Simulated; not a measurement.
Which method gave which barrier?

Saddle point of C₂H₈SSi, singlet (C₂H₈SSi (CC[SiH2]S) → SiH₂S ([SiH2][S]) + C₂H₆ (CC); bonds formed: C2–H5; bonds broken: Si1–C2, S4–H5), PBE0-D4/def2-TZVP structure:

```
atom    x (Å)    y (Å)    z (Å)
 Si1  -0.9757   1.1409   0.6285
  C2   0.6447  -0.1220   0.2492
  C3   0.5656  -0.9370  -1.0291
  S4  -2.2472  -0.2070   1.4505
  H5  -0.5312  -0.4250   0.8972
  H6  -0.3284   2.1917   1.4576
  H7  -1.1381   1.6478  -0.7605
  H8   1.2270   0.8021   0.1215
  H9   1.1585  -0.6466   1.0627
 H10  -0.0481  -1.8282  -0.8846
 H11   0.1165  -0.3574  -1.8380
 H12   1.5563  -1.2591  -1.3550
```

Basis: def2-TZVPP, with def2-QZVPP for the basis limit; cores frozen in the correlated methods. Extrapolation: Hartree–Fock as exp(−7.88 √X), correlation as X^−2.97. Four methods, as single points on the PBE0-D4 structures, gave these electronic barriers from the start structure: 198.7, 216.5, 250.6, 290.5 kJ/mol.

Q: The methods were, in alphabetical order, BHLYP-D4, HF, PBE-D4, PBE0-D4. Which gave which? (Judge from chemistry; the calculation decides.)

A: Computed: PBE-D4 198.7; PBE0-D4 216.5; BHLYP-D4 250.6; HF 290.5 kJ/mol. For comparison, CCSD(T) at an estimated basis limit (MP2 extrapolated from triple and quadruple zeta, plus CCSD(T) − MP2 in triple zeta) gives 229.9 kJ/mol.

T1 diagnostic: at most 0.016.

Labels in which every atom is bracketed show which atoms are joined, not bond orders.

For scale, one of the runs: CCSD(T)/def2-TZVPP, 258 basis functions, launched by `dft run in.yaml --threads 4 --pin off --events-out ev --progress --plain --max-ram 9574MiB`. Time: 100 s of wall clock on 4 CPU threads of an Arm Neoverse V2; the host was shared. Peak host memory: 5.6 GiB.
